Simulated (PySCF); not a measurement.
**Finite-field polarisability of Pb⁺ (lead, charge +1)**

[Xe] 4f14 5d10 6s2 6p1, 2P determinant. All numbers are calculated (PySCF 2.14, a scalar-relativistic core potential, in def2-TZVPPD with the def2 core potential (60 electrons) (7s5p4d2f, 56 functions)). Frozen: 5s2 5p6 5d10. Energy changes in a uniform field (μhartree):

```tsv
axis	F (au)	HF	MP2	CCSD	CCSD(T)
x	0.0028	-101.048	-100.000	-99.463	-99.464
x	0.0056	-404.254	-400.062	-397.911	-397.913
y	0.0024	-99.694	-99.163	-98.883	-98.899
y	0.0048	-399.180	-397.045	-395.919	-395.981
```

By symmetry the remaining axis equals x.

(1) Derive α along x at CCSD(T) from the two fields.

(2) And the mean polarisability at each level?

Spin-orbit coupling, absent here, splits the open shell strongly.

Results:

(1) With ΔE = −αF²/2 − γF⁴/24, α = −(16 ΔE(F) − ΔE(2F))/(6F²) = 25.37 bohr³.

(2) The components xx, yy, zz at CCSD(T) are 25.37, 34.33, 25.37, the third axis being equal by symmetry to one of the two computed. Means: HF 28.72, MP2 28.48, CCSD 28.36, CCSD(T) 28.36 bohr³.
